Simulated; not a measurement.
Input file:

```yaml
crystal:
  periodic: [false, false, false]
  atoms:
    - { symbol: Ge, position_ang: [-0.004745, 0.008929, -0.058917] }
    - { symbol: F, position_ang: [0.017829, -0.030425, 1.65432] }
    - { symbol: Cl, position_ang: [2.021689, -0.023004, -0.699432] }
    - { symbol: H, position_ang: [-0.726733, 1.259727, -0.510893] }
    - { symbol: Cl, position_ang: [-0.99014, -1.761927, -0.699878] }
basis:
  gaussian: { orbitals: def2-SVP }
hamiltonian:
  xc: { name: BHLYP }
md:
  timestep: 0.5
  n_steps: 150
  ensemble: nvt_nose_hoover
  temperature: 300.0
  initial_velocities: maxwell_boltzmann
  seed: 284859
  nose_hoover: { tau: 300.0, chain_length: 5 }
```

Run as:

```bash
$ dft run input.yaml --threads 1 --pin off --max-ram 2048MiB --backend cpu --events-out ev --progress --plain --runs-dir out
```

Hardware: 1 thread of Arm Neoverse V1, with other jobs on the host.

**Question.** Roughly how long does this run take, and how much memory?

**Answer.** 10 min, with a peak of 0.18 GiB, for 151 ionic steps.
